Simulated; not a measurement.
CH$_{2}$Cl, charge +1, singlet, at a GFN2-xTB geometry (a state made from the parent by changing its charge), atoms displaced at random by about 0.08 Å a coordinate; the program with R2SCAN/STO-3G, gradient.

The input:
Input:
```yaml
crystal:
  periodic: [false, false, false]
  atoms:
    - {symbol: C, position_ang: [-1.03076634, 0.04203975, 0.06171724]}
    - {symbol: Cl, position_ang: [0.53679409, -0.17243671, -0.14149515]}
    - {symbol: H, position_ang: [-1.47158097, 0.95832635, 0.05481766]}
    - {symbol: H, position_ang: [-1.57331903, -0.77011594, 0.03328497]}
basis:
  gaussian:
    orbitals: STO-3G
hamiltonian:
  xc: r2scan
total_charge: 1
output: {forces: true}
```

It wrote (shortened):

```
Functional definition: r2SCAN
189 factors; integrals over basis functions are off by at most 2.7e-5 eV
mean field evaluation 1: about -13430.0913 eV, gradient 1.3e1 eV
mean field evaluation 2: about -13425.3597 eV, gradient 4.0e1 eV
mean field evaluation 4: about -13430.7432 eV, gradient 1.6e-1 eV
mean field evaluation 8: about -13430.7234 eV, gradient 3.8e-4 eV
mean field -13430.72341450 eV, -493.5699818117 hartree, gradient 9.4e-6 eV, S^2 0.000000; 0 other end points of the search recorded, 0 dependent functions left out
the calculation of the forces begins
reference -13430.72341798 eV, -493.5699819396 hartree; 12, 12 occupied and 4, 4 virtual orbitals, 189 factors
Total energy: -13430.72341798 eV, -493.5699819396 hartree
Atom 0 at    -1.030766     0.042040     0.061717 Å, force     2.257497     2.033253    -0.111824 eV/Å
Atom 1 at     0.536794    -0.172437    -0.141495 Å, force     4.751902    -0.270368    -0.370517 eV/Å
Atom 2 at    -1.471581     0.958326     0.054818 Å, force    -2.095386     5.102886     0.305022 eV/Å
Atom 3 at    -1.573319    -0.770116     0.033285 Å, force    -4.914013    -6.865771     0.177319 eV/Å
Dipole moment:    -0.634594     0.091656     0.066385 e Å
```
